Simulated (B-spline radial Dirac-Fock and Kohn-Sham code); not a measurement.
## Scattering functions of Cf³⁺

System: the Cf³⁺ ion in the configuration [Rn] 5f9, inside a Watson sphere of charge -3 and radius 1.8 Å (a model of the Madelung potential; inside it an electron's potential energy is raised by 24.0 eV).

Model: Dirac-Fock densities. Program: a radial B-spline solver. f₀ is the Fourier transform of the spherical electron density, S the Waller-Hartree incoherent function, and s = sin θ/λ. The electron scattering factor follows from the Mott-Bethe formula f_e = 0.023934 Å⁻¹·(Z − f₀)/s².

```
s (Å⁻¹)      f₀       S  f_e (Å)
      0  95.000   0.000        –
   0.05  94.109   0.963   37.250
    0.1  91.590   3.444   15.341
   0.15  87.844   6.582   10.803
    0.2  83.378   9.717    8.749
   0.25  78.663  12.632    7.405
    0.3  74.046  15.368    6.370
   0.35  69.728  17.978    5.524
    0.4  65.792  20.460    4.818
   0.45  62.242  22.796    4.226
    0.5  59.044  24.988    3.729
    0.6  53.509  29.036    2.958
    0.7  48.854  32.767    2.401
    0.8  44.861  36.229    1.987
    0.9  41.398  39.441    1.672
      1  38.364  42.429    1.427
    1.1  35.672  45.195    1.233
    1.2  33.248  47.724    1.076
    1.4  28.990  52.037    0.843
    1.6  25.331  55.518    0.679
    1.8  22.219  58.475    0.560
      2  19.660  61.129    0.469
    2.5  15.445  66.972    0.316
      3  13.159  71.837    0.226
    3.5  11.479  75.645    0.169
      4   9.905  78.525    0.132
      5   7.253  82.545    0.087
      6   5.672  85.312    0.061
```

f₀ starts at the number of electrons, 95, and has fallen to half at s ≈ 0.73 Å⁻¹. The sum of ⟨r²⟩ over the electrons is 49.09 bohr². For an ion f_e diverges as s goes to zero, because of the net charge.

Values without a named source are computed, but for edge energies of neutral atoms, which are taken from tables.
